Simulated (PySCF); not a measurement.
**Core-level binding energies of `C[Si@H]1C[Si@@H](CCl)C1`**

C₄H₁₁ClSi₂.
Atom-mapped SMILES: `[CH3:1][Si@H:2]1[CH2:3][Si@@H:4]([CH2:5][Cl:6])[CH2:7]1`

Level of theory: delta-SCF UKS SCAN, pcX-2 on the ionised atom, pcseg-1 elsewhere, spin-free X2C in PySCF 2.14.0. These are vertical core ionisation energies against the vacuum level, from separate self-consistent calculations with and without the core hole.

Question: Give the core binding energies atom by atom.

Answer: 
| atom(s) | environment | level | binding energy (eV) | 2p1/2 (eV) | above the level's lowest (eV) | count |
| --- | --- | --- | --- | --- | --- | --- |
| C1 | Si-methyl carbon | C 1s | 290.21 | – | +0.84 | 1 |
| Si2 | SiH silicon | Si 2p3/2 | 106.27 | 106.90 | 0.00 | 1 |
| Si2 | SiH silicon | Si 1s | 1846.09 | – | 0.00 | 1 |
| C3/C7 | sp3 carbon bound to silicon | C 1s | 289.37 | – | 0.00 | 2 |
| Si4 | SiH silicon | Si 2p3/2 | 106.37 | 107.00 | +0.10 | 1 |
| Si4 | SiH silicon | Si 1s | 1846.18 | – | +0.09 | 1 |
| C5 | sp3 C–Cl carbon | C 1s | 291.56 | – | +2.19 | 1 |
| Cl6 | alkyl chlorine | Cl 2p3/2 | 205.73 | 207.39 | 0.00 | 1 |
| Cl6 | alkyl chlorine | Cl 1s | 2828.33 | – | 0.00 | 1 |

The listed C 1s values span 2.19 eV, from C3/C7 (bonded to 2 H and 2 Si) to C5 (bonded to Cl, 2 H and Si). The widest gap between neighbouring values is 1.35 eV, between 290.21 and 291.56 eV.

The 2 Si 1s values lie within 0.09 eV of each other; Gaussian lines of 0.5 eV full width would blend them into one maximum.

The 2 Si 2p3/2 values lie within 0.10 eV of each other.

Question: Which photon energy gives electrons from Cl 1s of Cl6 a kinetic energy of 20 eV, and what is their de Broglie wavelength?

Answer: hν = 2828.33 + 20 = 2848.33 eV, recoil neglected; λ = 12.264 Å/√(E/eV) = 2.74 Å.

One atom of each set of topologically equivalent atoms was ionised and stands for the set; in this conformer not all members are related by symmetry, and their own values weren't computed. Spin–orbit and ligand-field terms were added within each 2p shell after the spin-free SCF. 2p1/2 minus 2p3/2 (ligand field included): Si 0.62 eV, Cl 1.65 eV. One conformer (not necessarily the lowest) at the PBE0-D3(BJ)/def2-SVP geometry, without solvent, vibrations or thermal averaging.

The values belong to the conformer `[CH3:1][Si@H:2]1[CH2:3][Si@@H:4]([CH2:5][Cl:6])[CH2:7]1`: C3–Si4–C5–Cl6 -65°.

Cost: the PySCF run behind this (18 atoms in its input) needed 95 s of wall time on one thread of Arm Neoverse V2, with a peak memory of 0.85 GiB. The host was shared, so the time is rough.
